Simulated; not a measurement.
The numbers below are computed, except where a source is named.
Species: Al I. Configuration: [Ne] 3s2 3p1. Code: a radial shooting solver on a logarithmic mesh with Libxc functionals. Model: scalar-relativistic Kohn-Sham, BLYP, spin-polarised, spherical densities, point nucleus; open shells are filled with parallel spins first.

Unscreened Slater integrals over Kohn-Sham orbitals (cm^-1). They are taken over the spin-up orbitals.

| integral | value |
|---|---|
| F0(3p,3p) | 58318 |
| F2(3p,3p) | 28722 |
| F0(3p,3s) | 66307 |
| G1(3p,3s) | 40909 |
| F0(3p,2p) | 81007 |
| F2(3p,2p) | 9657.6 |
| G0(3p,2p) | 3809.1 |
| G2(3p,2p) | 3570.9 |
| F0(3p,2s) | 80642 |
| G1(3p,2s) | 2996.9 |
| F0(3s,3s) | 78530 |
| F0(3s,2p) | 105390 |
| G1(3s,2p) | 6475.1 |
| F0(3s,2s) | 105010 |
| G0(3s,2s) | 5102.3 |
| F0(2p,2p) | 335630 |
| F2(2p,2p) | 152640 |
| F0(2p,2s) | 324740 |
| G1(2p,2s) | 194320 |
| F0(2s,2s) | 318110 |

Derived for the open shells (J is the average intra-shell exchange parameter used in DFT+U). 3p: J = F2/5 = 5744 cm^-1.

Time and hardware: the calculation behind this took 2.8 s of wall time on one thread (processor not recorded).
